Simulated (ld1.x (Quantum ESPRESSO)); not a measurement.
What one change does to a pseudopotential (polonium, TM)

* Element: Po (Z = 84)
* Generator: ld1.x (Quantum ESPRESSO) 7.5
* Type: norm-conserving Troullier–Martins (Kleinman–Bylander form)
* Functional: PBE
* Relativity: scalar-relativistic
* Frozen core: [Xe] 4f14 5d10
* Valence charge: 6
* Reference configuration: 6s2 6p4
* Partial waves: 6s (bound): rc 1.40 bohr; 6p (bound): rc 2.25 bohr; 6d channel at 0.45 Ry: rc 1.90 bohr
* Local potential: all-electron potential smoothed inside 1.15 bohr (lloc = -1)
* Core correction: a·sin(br)/r model core, default radius (core density twice the valence density)

All-electron outer shells of the reference configuration (PBE, scalar-relativistic, ld1.x):

| shell | level (eV) | outermost node (bohr) | outermost maximum (bohr) |
| --- | --- | --- | --- |
| 5p | -106.19 | 0.47 | 0.83 |
| 5d | -33.23 | 0.50 | 0.99 |
| 6s | -16.91 | 0.96 | 1.79 |
| 6p | -5.62 | 1.11 | 2.30 |

Change: local potential all-electron potential smoothed inside 1.64 bohr (lloc = -1).

Cutoffs: the cutoffs (Ry, on a coarse ladder) from which the occupation-weighted sum of valence levels, in a spherical-Bessel basis at the reference potential, stays within 10 and 1 mRy of its value at 400 Ry; they do not see the model core or the augmentation charge, which bear on the density cutoff. Errors are all-electron minus pseudo energies relative to the spin-unpolarised reference configuration.

**Question.** What does the change do?

**Answer.** The potential gets harder (60 Ry and 180 Ry → 70 Ry and 180 Ry); both files keep a bound ghost (d, p, s); the number of tests that count goes from 7 to 1; the range in which the s phases agree widens (upper end 1.1 → 3.4); the range in which the p phases agree widens (upper end 2.8 → at the end of the scan).

| quantity | base | changed |
| --- | --- | --- |
| cutoff, loose | 60 Ry | 70 Ry |
| cutoff, tight | 180 Ry | 180 Ry |
| loose cutoff by channel (10 mRy a level) | s 40 Ry, p 18 Ry | s 40 Ry, p 8 Ry |
| bound ghosts | d, s, p | d, s, p |
| tests counted (converged, no solver errors) | 7 of 7 | 1 of 7 |
| error for 6s2 6p0, meV [ΔE 86.31 eV] | -420 | -479 |
| s: phases at 2.46 bohr within 0.05 rad from the reference energy up to (Ry; the scan ends near 5) | 1.1 | 3.4 |
| p: phases at 2.46 bohr within 0.05 rad from the reference energy up to (Ry; the scan ends near 5) | 2.8 | to the end of the scan |
| d: phases at 2.46 bohr within 0.05 rad from the reference energy up to (Ry; the scan ends near 5) | 1.2 | 0.8 |

Changed file: Tests not counted: 6s2 6p3 (solver errors, printed error -104 eV); 6s2 6p2 (solver errors, printed error -18.3 eV); 6s2 6p1 (solver errors, printed error -420 meV); 6s1 6p4 (solver errors, printed error -107 eV); 6s0 6p6 (solver errors, printed error -156 eV); 6s2 6p4.3 (solver errors, printed error -165 eV). A true bound ghost makes a file unfit for plane-wave use even where its test errors are small: the radial tests pick states by their node count and pass the ghost by. Where a test does run into it, the solver fails or the error is huge.

The phases are scanned on a grid, which can step over a narrow ghost, so a range of agreement may be shorter than given.

Of two timed runs behind this, the shorter took 1.3 s of wall time and the longer 1.8 s, on one thread (processor not recorded).
